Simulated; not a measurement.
The numbers below are computed, except where a source is named.
Sb+, configuration [Kr] 4d9.75 5s2 5p2 6s0.25 (fractional occupations, a model configuration).

Level of theory: scalar-relativistic Kohn-Sham, PBEsol, spin-polarised, spherical densities, point nucleus; open shells are filled with parallel spins first (spin-orbit coupling, left out, can overturn this in heavy ions) (a radial shooting solver on a logarithmic mesh with Libxc functionals).

Energy parts (hartree):
total: -6478.00276
kinetic: 6774.98462
electron-nucleus: -15650.26091
Hartree: 2564.17557
exchange-correlation: -166.90204

Orbitals (lengths in bohr, moments of r in powers of bohr; r(90%) holds 90 % of the orbital's charge):
| orbital | occ. | eigenvalue (hartree) | <r^2> | r(90%) |
|---|---|---|---|---|
| 1s up | 1 | -1113.575 | 0.001095 | 0.0511 |
| 1s down | 1 | -1113.573 | 0.001095 | 0.0511 |
| 2s up | 1 | -169.8319 | 0.01774 | 0.190 |
| 2s down | 1 | -169.8284 | 0.01774 | 0.190 |
| 2p up | 3 | -152.5353 | 0.01402 | 0.174 |
| 2p down | 3 | -152.5316 | 0.01401 | 0.174 |
| 3s up | 1 | -33.63246 | 0.1251 | 0.486 |
| 3s down | 1 | -33.62923 | 0.1250 | 0.486 |
| 3p up | 3 | -27.99536 | 0.1255 | 0.494 |
| 3p down | 3 | -27.99174 | 0.1255 | 0.494 |
| 3d up | 5 | -19.38828 | 0.1107 | 0.481 |
| 3d down | 5 | -19.38404 | 0.1107 | 0.481 |
| 4s up | 1 | -5.88578 | 0.7058 | 1.14 |
| 4s down | 1 | -5.87332 | 0.7054 | 1.14 |
| 4p up | 3 | -4.15627 | 0.8267 | 1.25 |
| 4p down | 3 | -4.14344 | 0.8254 | 1.25 |
| 4d up | 5 | -1.64362 | 1.239 | 1.58 |
| 4d down | 4.75 | -1.62674 | 1.223 | 1.57 |
| 5s up | 1 | -0.83707 | 5.093 | 3.09 |
| 5s down | 1 | -0.77722 | 5.040 | 3.08 |
| 5p up | 2 | -0.50782 | 7.566 | 3.81 |
| 5p down | 0 | -0.44381 | 7.730 | 3.87 |
| 6s up | 0.25 | -0.19529 | 33.64 | 7.90 |

The highest occupied level is 6s up at -5.314 eV. The configuration is held as typed, so some empty levels lie below it. The density falls to 0.001 e/bohr^3 at r = 4.32 bohr.

The run behind this needed 0.33 s on one thread (processor not recorded).
